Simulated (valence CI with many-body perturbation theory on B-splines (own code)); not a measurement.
# Basis-set convergence for Sg⁺

Calculated by valence CI with perturbative core correlation (CI+MBPT): five valence electrons over a frozen Dirac-Fock core [Rn] 5f14, radial functions for each j: 7 s, 7 p, 8 d, 6 f, 4 g, 1 h, with the one-electron correlation potential Σ1, the two-electron term Σ2, the three-electron term Σ3, Breit, model QED; selected CI, second order for the rest, scaled by the run's own slope (own B-spline code, finite nucleus).

For open d shells near neutrality this method errs by about 400 cm⁻¹ on average, and by 1,000 to 3,000 in the worst levels. Among the levels kept, up to 1800 cm⁻¹ of a level comes from second order outside the variational space, and about a tenth of that is noise between levels of different J, which matters for small intervals.

The reference run has the lowest level 6d3.7s2 4F_3/2 and an ionisation energy of 16.7113 eV. Its largest variational space holds 20000 state functions.

Names give the largest LS component (configuration and term), which can be under half, so a name can repeat, a term be missing and a line seem to break the LS rules; names also repeat where a configuration has a term twice. Letters in brackets count levels of one name in rising energy.

Changed runs:
A. basis 6 s, 6 p, 5 d, 5 f, 1 g
B. basis 5 s, 5 p, 4 d, 4 f

Excitation energies of the reference run in cm⁻¹, and shifts in cm⁻¹:

```csv
Level,Reference,A,B
6d4.7s 4P_1/2 [a],4924,+118,-277
6d3.7s2 4F_5/2,7009,-82,-101
6d3.7s2 4P_3/2,8591,+7.1,-262
6d3.7s2 4F_7/2,11124,-37,+86
6d4.7s 6D_3/2,12749,+7.6,-206
6d4.7s 6D_1/2,13072,-13,-162
6d3.7s2 2G_9/2 [a],13154,+27,+321
6d4.7s 6D_5/2,14594,+1.4,-419
6d3.7s2 4P_5/2,17086,-14,-212
6d4.7s 6D_7/2,17375,+22,-264
6d4.7s 6D_9/2,18349,+93,+108
6d3.7s2 2G_7/2,19203,+24,+321
Ionisation energy (eV),16.7113,-0.0483,-0.1327
```

Timing: 3 timed runs behind this took 1.9 to 3.9 min of wall time each, on one thread of Intel Xeon 6975P-C (Granite Rapids). The hosts were shared with other jobs.
